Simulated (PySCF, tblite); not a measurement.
Isomers of C4H9F3N2Si. Method: GFN2-xTB as coded in tblite; computed harmonic values from a numerical Hessian at the method's own geometry, unscaled. This tight-binding method is rough: wavenumbers can miss measured ones by several per cent, in bad cases by 10 to 20. Modes of hydrogen on silicon can be 10 to 20 % off. One conformer each.

Electronic energies: PBE0/pcSseg-1 single points on the GFN2-xTB geometries (PySCF, gas phase).

```
                   SMILES  electronic energy, lowest = 0 (kcal/mol)
C/C(=C\C(F)(F)F)[SiH](N)N                                       2.7
 C/C=N/N([SiH3])CC(F)(F)F                                      52.0
    FC(F)(F)CN1CCN[SiH2]1                                      12.7
 C=C(C)[Si](N)(N)C(F)(F)F                                       0.0
```

Q: How do GFN2-xTB zero-point energies change the relative energies?

A: 
```
                   SMILES  ZPE (kcal/mol)  of it from modes above 1550 cm⁻¹  electronic (kcal/mol)  with ZPE, lowest = 0 (kcal/mol)  lowest mode (cm⁻¹)  rings
 C=C(C)[Si](N)(N)C(F)(F)F            83.8                              44.2                    0.0                              0.0                  26      0
C/C(=C\C(F)(F)F)[SiH](N)N            83.1                              43.0                    2.7                              2.0                  15      0
    FC(F)(F)CN1CCN[SiH2]1            84.7                              36.5                   12.7                             13.7                  22      1
 C/C=N/N([SiH3])CC(F)(F)F            80.7                              37.9                   52.0                             48.9                  28      0
```

The zero-point energies span 4.0 kcal/mol, from `C/C=N/N([SiH3])CC(F)(F)F` to `FC(F)(F)CN1CCN[SiH2]1`. The order is unchanged.

Q: And how do the electronic energies of GFN2-xTB itself compare?

A: `C=C(C)[Si](N)(N)C(F)(F)F` 42.1; `C/C(=C\C(F)(F)F)[SiH](N)N` 32.2; `FC(F)(F)CN1CCN[SiH2]1` 0.0; `C/C=N/N([SiH3])CC(F)(F)F` 34.9 kcal/mol, lowest = 0. Against the energies above, taken from the same isomer `C=C(C)[Si](N)(N)C(F)(F)F`, the largest difference is 59.2 kcal/mol.

Wall time of the runs with 19 atoms in the input: PBE0/pcSseg-1 NMR shielding in PySCF (4 runs), 44 to 84 s each. They ran on one thread of various Arm Neoverse and Intel Xeon processors. The times give a sense of scale. The hosts were shared with other jobs, which can slow a run.
